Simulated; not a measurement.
BMe2(SiH3) (C2H9BSi), relaxed as a singlet with RKS PBE-D4/def2-SVP, starting from the GFN2-xTB geometry. Force threshold 0.02 eV/Å.

Start:

```xyz
13

B    -0.0279   -0.1400    0.0007
C    -1.5366   -0.5785   -0.1378
H    -1.6979   -1.6540   -0.1978
H    -2.0179   -0.1189   -1.0010
H    -2.0968   -0.2169    0.7270
C     1.0472   -1.2711    0.2269
H     1.0793   -1.9300   -0.6428
H     0.7709   -1.9150    1.0635
H     2.0609   -0.9176    0.4028
Si    0.4793    1.7596   -0.0922
H     1.1049    2.2466    1.1494
H    -0.6302    2.6929   -0.3488
H     1.4648    2.0430   -1.1498
```

Question: Estimate the energy that the relaxation releases and the steps that it takes.

Answer: 3.7 kcal/mol, in 15 steps; 14 s on 4 threads of Arm Neoverse V2 on a shared host. The force fell under the threshold at step 9, but the optimiser went on and released 0.003 eV more. No frequencies were taken in this run, so the end may be a saddle point.

Question: Does the start keep its bonding?

Answer: By distances, no bond broke or formed. The bond that changes most is B1–Si10, from 1.97 to 2.04 Å (atoms count from 1).

Question: Predict the relaxed structure.

Answer: 
```xyz
13

B    -0.071   -0.180    0.014
C    -1.581   -0.593   -0.102
H    -1.762   -1.675   -0.267
H    -2.179    0.010   -0.815
H    -2.007   -0.351    0.904
C     1.045   -1.253    0.282
H     1.348   -1.582   -0.744
H     0.682   -2.169    0.795
H     1.972   -0.889    0.767
Si    0.494    1.773   -0.177
H     1.094    2.273    1.119
H    -0.616    2.724   -0.555
H     1.582    1.912   -1.219
```
Bond lengths: 2 × B–C 1.57 Å; 1 × B–Si 2.04 Å; 6 × C–H 1.11 to 1.12 Å; 3 × H–Si 1.51 Å.
